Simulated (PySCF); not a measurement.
## Heavy-atom effects in [Ir(CO)4]- ([O+]#[C-]->[Ir-](<-[C-]#[O+])(<-[C-]#[O+])<-[C-]#[O+], [C4IrO4]-)

Geometry:
| atom | x (Å) | y (Å) | z (Å) |
| --- | --- | --- | --- |
| Ir1 | 0.002 | -0.001 | 0.000 |
| C2 | 0.001 | -0.010 | 1.914 |
| O3 | -0.001 | -0.014 | 3.087 |
| C4 | 1.805 | -0.004 | -0.640 |
| O5 | 2.910 | -0.009 | -1.035 |
| C6 | -0.899 | 1.569 | -0.622 |
| O7 | -1.453 | 2.531 | -1.001 |
| C8 | -0.904 | -1.555 | -0.652 |
| O9 | -1.461 | -2.507 | -1.052 |

Total charge -1.

Level of theory for the GIAO shieldings: PBE0/pcSseg-1 (x2c-TZVPall-2c with s functions decontracted on Ir), IEF-PCM dichloromethane, Gaussian nuclear model, GFN2-xTB geometry (PySCF 2.14 with density-fitted X2C routines). The geometry comes from tight binding, so the shape of the complex may be an artefact.

Equivalent atoms are averaged.

Isotropic shieldings, SFX2C-1e:
```
      atoms  σ (ppm)
        Ir1     3706
O3/O5/O7/O9    -87.8
C2/C4/C6/C8    -46.0
```

Question: Give the shieldings of the two-component calculation and the changes.

Answer: 
| atoms | place against the nearest atom past Zn | spin change | σ, full (ppm) |
| --- | --- | --- | --- |
| Ir1 | itself | +4348 | 8054 |
| O3/O5/O7/O9 | 2 bonds away | +0.1 | -87.7 |
| C2/C4/C6/C8 | bonded | +31.1 | -14.8 |

Spin change: spin–orbit X2C less spin-free X2C; at a heavy nucleus it also holds the spin-dependent field terms, which shield all compounds of the element alike (a few ppm at F already). At C2/C4/C6/C8 (bonded): shielded by 31.1 ppm, so its chemical shift falls against a spin-free estimate.

Question: How much does spin–orbit coupling lower the total energy, and what happens to the HOMO–LUMO gap?

Answer: With screened-nuclear spin–orbit coupling the energy falls by 427.5 eV, nearly all of it in the cores of the heavy atoms; the gap goes from 5.93 to 5.87 eV.

Cost: of two timed runs behind this (inputs of 9 atoms), the shorter took 1.9 min of wall time and the longer 7.7 min, on one thread of Intel Xeon Platinum 8375C. The hosts were shared with other jobs, which can slow a run.
